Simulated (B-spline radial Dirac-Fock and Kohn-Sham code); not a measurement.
# Binding energies of Ac

System: the free actinium atom, configuration [Rn] 6d1 7s1 7p1 (an excited configuration); nuclear rms radius 5.6697 fm (A = 227).

Input of the calculation (task.json; shells as n, l, electrons):

```json
{"items": [{
  "Z": 89,
  "q": 0,
  "cfg": [[1, 0, 2], [2, 0, 2], [2, 1, 6], [3, 0, 2], [3, 1, 6], [3, 2, 10], [4, 0, 2], [4, 1, 6], [4, 2, 10], [4, 3, 14], [5, 0, 2], [5, 1, 6], [5, 2, 10], [6, 0, 2], [6, 1, 6], [6, 2, 1], [7, 0, 1], [7, 1, 1]],
  "A": 227,
  "rrms": 5.6697,
  "do": ["binding"]
}]}
```

Command: `python xray_run.py task.json out`

Model: multi-electron Dirac-Fock with separately optimised hole states, Breit and Lamb-shift corrections added in first order. Program: a radial atomic solver. Electron correlation is not included. Energies are counted from the vacuum level. Subshells whose hole state is unreliable or did not converge are left out.

All terms are in eV, carry their sign (relaxation lowers the binding energy) and add up to the binding energy; ⟨r⟩ is the mean radius of the orbital in the initial state.

```
  subshell  −ε (Koopmans)  relaxation    Gaunt  retardation      QED  binding energy  ⟨r⟩ (bohr)
    K (1s)       107517.7     -102.41  -472.98        45.39  -227.57        106760.1       0.014
   L1 (2s)        20011.1      -61.54   -56.30         4.29   -36.82         19860.7       0.059
L2 (2p1/2)        19246.0      -67.15   -95.46         9.38    -2.28         19090.5       0.048
L3 (2p3/2)        15992.1      -61.66   -61.50        14.36    -4.60         15878.7       0.058
   M1 (3s)         5071.3      -34.85   -10.82         0.79    -8.65          5017.8       0.154
M2 (3p1/2)         4725.3      -36.36   -18.57         1.50    -0.77          4671.2       0.146
M3 (3p3/2)         3974.2      -33.34   -11.48         2.84    -1.20          3931.0       0.163
M4 (3d3/2)         3423.8      -36.94    -8.20         0.78     0.64          3380.1       0.141
M5 (3d5/2)         3270.1      -35.93    -5.67         0.85     0.25          3229.6       0.146
   N1 (4s)         1305.0      -16.12    -2.32         0.16    -2.24          1284.5       0.337
N2 (4p1/2)         1149.8      -16.22    -4.14         0.32    -0.13          1129.6       0.337
N3 (4p3/2)          954.9      -14.63    -2.26         0.65    -0.25           938.4       0.371
N4 (4d3/2)          705.0      -14.82    -1.18         0.08     0.20           689.2       0.370
N5 (4d5/2)          668.5      -14.34    -0.59         0.11     0.11           653.8       0.381
N6 (4f5/2)          339.7      -14.95     0.26        -0.11     0.18           325.1       0.375
N7 (4f7/2)          330.6      -14.69     0.52        -0.10     0.14           316.5       0.381
   O1 (5s)          294.6       -6.61    -0.39         0.01    -0.51               ?       0.719
O2 (5p1/2)          233.7       -6.35    -0.74         0.04     0.00           226.7       0.753
O3 (5p3/2)          190.1       -5.69    -0.32         0.12    -0.02           184.2       0.828
O4 (5d3/2)          97.87       -5.07    -0.04        -0.01     0.06           92.81       0.945
O5 (5d5/2)          91.39       -4.89     0.06        -0.01     0.05           86.60       0.974
P2 (6p1/2)          32.52       -2.06    -0.09         0.00     0.01           30.37       1.815
P3 (6p3/2)          25.05       -1.74    -0.03         0.01     0.00           23.31       2.038
 P4,5 (6d)           5.85       -0.71     0.02         0.00     0.01            5.17       3.395
   Q1 (7s)           6.48       -0.31     0.00         0.00    -0.01            6.15       4.440
 Q2,3 (7p)           3.09       -0.07     0.00         0.00     0.00            3.02       6.705
```

Q: Which binding energy belongs in the row of O1 (5s)?

A: 287.1 eV, the sum of the terms in that row (to rounding).

For the deepest level, K (1s), the Breit terms make up -0.401 % of the binding energy, QED -0.213 % and orbital relaxation -0.096 %.

Spin-orbit splittings: 2p 3211.8 eV, 3p 740.2 eV, 3d 150.5 eV, 4p 191.2 eV, 4d 35.43 eV, 4f 8.58 eV, 5p 42.48 eV, 5d 6.21 eV.
